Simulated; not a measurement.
All-electron atom: Pb56+ in [Ne] 3s1 3p6 3d8 4d1 (not the ground configuration). All-electron calculation, scalar-relativistic Kohn-Sham, PBE, spin-polarised, spherical densities, point nucleus; open shells are filled with parallel spins first (spin-orbit coupling, left out, can overturn this in heavy ions). Program: a radial shooting solver on a logarithmic mesh with Libxc functionals.

Normalised radial functions P(r) = r R(r), r in bohr:

r          3s down    4d up
0.0008699   0.3835   0.0000
0.001106    0.4541   0.0001
0.001395    0.5314   0.0001
0.001773    0.6201   0.0002
0.002254    0.7156   0.0004
0.002842    0.8108   0.0007
0.003613    0.9053   0.0014
0.004557    0.9826   0.0026
0.005793    1.0324   0.0049
0.007306    1.0310   0.0091
0.009287    0.9517   0.0171
0.01171     0.7724   0.0309
0.01489     0.4568   0.0565
0.01893     0.0024   0.1010
0.02387    -0.5388   0.1729
0.03035    -1.1146   0.2912
0.03827    -1.5337   0.4617
0.04865    -1.6144   0.7016
0.06135    -1.1730   0.9755
0.07799    -0.1464   1.2334
0.09836     1.1629   1.3315
0.125       2.3341   1.1024
0.159       2.7811   0.4157
0.2005      2.3685  -0.5940
0.2548      1.4407  -1.5969
0.3214      0.6235  -2.0173
0.4086      0.1686  -1.6668
0.5152      0.0281  -0.9224
0.655       0.0022  -0.3088
0.826       0.0001  -0.0609
1.05        0.0000  -0.0055

3s down (empty): eigenvalue -6983.4 eV, 2 radial nodes at r = 0.0189, 0.0802 bohr, <r> = 0.169 bohr, 90 % of the charge inside 0.247 bohr. 4d up: eigenvalue -3041.7 eV, 1 radial node at r = 0.176 bohr, <r> = 0.328 bohr, 90 % of the charge inside 0.475 bohr.

The run behind this took 0.21 s of wall time on one thread (processor not recorded).
